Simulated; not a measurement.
Mg+, configuration [Ne] 4f1 (not the ground configuration).

Calculated with a radial shooting solver on a logarithmic mesh with Libxc functionals: non-relativistic Kohn-Sham, SCAN, spin-polarised, spherical densities, point nucleus; open shells are filled with parallel spins first; meta-GGA in the generalised Kohn-Sham scheme.

Energy parts (eV):
| part | energy |
|---|---|
| total | -5425.224 |
| kinetic | 5416.395 |
| electron-nucleus | -12830.554 |
| Hartree | 2427.967 |
| exchange-correlation | -439.032 |

Orbitals (lengths in bohr, moments of r in powers of bohr; <r^-3> diverges for s and p1/2; r(max) is where P^2 peaks; r(90%) holds 90 % of the orbital's charge):
orbital,occ.,eigenvalue (eV),<1/r>,r(90%),r(max),<r^-3>
1s up,1,-1283.372,11.58,0.234,0.08541,-
1s down,1,-1283.373,11.58,0.234,0.08541,-
2s up,1,-99.4029,2.105,1.10,0.5469,-
2s down,1,-99.4034,2.104,1.10,0.5469,-
2p up,3,-64.7402,1.965,1.16,0.4799,25.65
2p down,3,-64.7402,1.965,1.16,0.4799,25.65
4f up,1,-2.4354,0.1223,13.0,8.178,0.002734

The highest occupied level is 4f up at -2.435 eV. Summed over all electrons, <r^2> = 96.66 bohr^2, which gives a Langevin (diamagnetic) susceptibility term of -76.6 x 10^-6 cm^3/mol. Virial ratio -V/T = 2.00163. The electron density at the nucleus is 1092 e/bohr^3. The density falls to 0.001 e/bohr^3 at r = 2.20 bohr.

Time and hardware: the calculation behind this needed 0.14 s of wall time on one thread (processor not recorded).
